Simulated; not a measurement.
Species: Fe2+. Configuration: [Ar] 3d6. Calculated with a radial shooting solver on a logarithmic mesh with Libxc functionals: scalar-relativistic Kohn-Sham, B86b exchange with PBE correlation, spin-polarised, spherical densities, finite nucleus; open shells are filled with parallel spins first; Fermi nuclear charge, rms radius 3.7377 fm.

X-ray form factor f0, the Fourier transform of the density (f0(0) = 24):

| sin(theta)/lambda (1/angstrom) | f0 (electrons) |
|---|---|
| 0.05 | 23.705 |
| 0.1 | 22.867 |
| 0.15 | 21.613 |
| 0.2 | 20.099 |
| 0.25 | 18.472 |
| 0.3 | 16.847 |
| 0.4 | 13.886 |
| 0.5 | 11.517 |
| 0.6 | 9.765 |
| 0.8 | 7.655 |
| 1 | 6.545 |
| 1.25 | 5.586 |
| 1.5 | 4.712 |
| 2 | 3.188 |

Time and hardware: the calculation behind this took 0.14 s (wall time) on one thread (processor not recorded).
